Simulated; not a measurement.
Consider the ligand exchange at a Ge–N bond: `B[N](C)[GeH3]` + `CO[SiH2]N` → `CO[SiH2][NH][GeH3]` + `BNC`.

Isolated molecules relaxed with PBE0-D4/def2-TZVP; ΔE leaves out vibrations. CCSD(T)/CBS adds triple-zeta CCSD(T) − MP2 to the extrapolated MP2 energy (def2 sets, frozen cores). This one scheme is used for every species. Functionals use def2-TZVPP. For Ge outer-core shells are correlated without core-valence functions, which leaves a few kJ/mol of doubt a bond. Scalar relativity is left out up to krypton. One conformer a species, not always the lowest.

| level | ΔE (kJ/mol) |
| --- | --- |
| PBE-D4 | -9.8 |
| PBE0 | -12.2 |
| MP2/def2-TZVPP | -6.0 |
| HF/CBS(def2) | -18.1 |

(1) What does CCSD(T)/CBS give? (An estimate is asked.)

Largest T1 diagnostic among the species: 0.013.

Results:

(1) The calculation gave: -8.0 kJ/mol. The listed levels differ from it by -1.8, -4.2, 2.0, -10.1 kJ/mol.

In def2-TZVPP, CCSD(T) changes the Hartree–Fock value by +9.6 kJ/mol (the triples alone add +1.4 kJ/mol) and MP2 changes it by +11.7 kJ/mol.

CCSD(T)/CBS has its own doubt, a few kJ/mol and more with outer-core shells, so smaller differences from it don't rank the levels.

Wall-clock times of runs on species here: PBE0-D4/def2-TZVP vibrational analysis (2 runs), 28 to 63 s each. They ran on 2 to 4 threads of AMD EPYC 7R13 or Arm Neoverse V2, plus one NVIDIA H100 GPU for one of the runs. Shared hosts and GPUs; development build.
